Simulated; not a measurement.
Valence configurations of At I. Method: scalar-relativistic Kohn-Sham, PBEsol, spin-polarised, spherical densities, finite nucleus; open shells are filled with parallel spins first (spin-orbit coupling, left out, can overturn this in heavy ions); Fermi nuclear charge, rms radius 5.5391 fm; computed with a radial shooting solver on a logarithmic mesh with Libxc functionals. Energies are relative to [Hg] 6p5; eigenvalues in eV for spin up.

valence                     E (eV)  moment (Bohr magnetons)    e(4f)    e(5d)   e(6p)    e(6s)
[Hg] 6p5                     0.000                        1  -194.54  -39.644  -6.955  -19.640
[Xe] 4f14 5d10 6s1.5 6p5.5   6.394                        1  -195.42  -40.477  -7.264  -20.183
[Xe] 4f14 5d10 6s1 6p6      12.832                        1  -196.29  -41.299  -7.570  -20.717
[Xe] 4f14 5d9.5 6s2 6p5.5   16.947                        1  -197.87  -42.131  -7.343  -20.550
[Xe] 4f14 5d9 6s2 6p6       34.652                        1  -201.20  -44.603  -7.722  -21.438
[Xe] 4f13.5 5d10 6s2 6p5.5  96.472                        1  -205.59  -42.989  -7.346  -20.605
[Xe] 4f13.5 5d10 6s1.5 6p6  103.13                        1  -206.46  -43.803  -7.647  -21.131
[Xe] 4f13 5d10 6s2 6p6      197.82                        1  -216.79  -46.375  -7.730  -21.553

NIST lists [Hg] 6p5 as the ground configuration; this level of theory agrees among the configurations tried. The energies are those of spherical high-spin densities, not of single terms.

Time and hardware: 8 timed runs behind this took 0.27 to 0.29 s of wall time each (median 0.28 s), on one thread (processor not recorded).
